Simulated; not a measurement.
Results at the PBE0-D4/def2-TZVP geometry: HOMO energy (ωB97M-V/def2-TZVPP) -9.33 eV; LUMO energy (PBE/def2-TZVPP) -1.25 eV; HOMO energy (B3LYP/def2-TZVPP) -6.80 eV.

Each molecule was computed in one conformer, which needn't be the lowest.

Question: Which molecule gave them?
A. `[CH3][Ga]([Cl])[Cl]`
B. `CC(C)[NH][GaH][F]`
C. `CC[O][GaH2]`
D. `C[CH2][Ga]([F])[SH]`

Answer: B. The others give `C[CH2][Ga]([F])[SH]`: -10.02, -1.48, -7.56; `CC[O][GaH2]`: -10.13, -1.91, -7.54; `[CH3][Ga]([Cl])[Cl]`: -10.97, -1.98, -8.52.

B3LYP here is the variant with VWN-RPA as its local correlation; programs differ in this.

Wall-clock times of runs on species here: PBE0-D4/def2-TZVP vibrational analysis (3 runs), 87 s to 3.8 min each. They ran on 4 threads of Arm Neoverse V1 (where recorded). Some shared hosts; development build.
